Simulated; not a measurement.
Coulomb parameter of the 5f shell of the plutonium ion Pu3+ in the model configuration [Rn] 5f4 7s1, as a second difference U = [E(n + 0.5) + E(n - 0.5) - 2 E(n)] / (0.5)^2 with all orbitals relaxed. "Bare": the charge of the atom changes with n. "Screened": the 7s shell takes up the change at fixed total charge, which measures U(5f,5f) + U(7s,7s) - 2 U(5f,7s). Calculated with a radial shooting solver on a logarithmic mesh with Libxc functionals: Dirac Kohn-Sham, PBE, spin-unpolarised, spherical densities, finite nucleus; open shells are shared between the two j in proportion to 2j + 1; Fermi nuclear charge, rms radius 5.8948 fm.

case              configuration  E - E(n) (eV)
start              [Rn] 5f4 7s1          0.000
bare +0.5        [Rn] 5f4.5 7s1        -15.133
bare -0.5        [Rn] 5f3.5 7s1         18.788
screened +0.5  [Rn] 5f4.5 7s0.5         -4.220
screened -0.5  [Rn] 5f3.5 7s1.5          5.250

U(bare) = 14.622 eV, U(screened by 7s) = 4.120 eV.

Timing: 5 timed runs behind this took 0.15 to 0.16 s of wall time each (median 0.15 s), on one thread (processor not recorded).
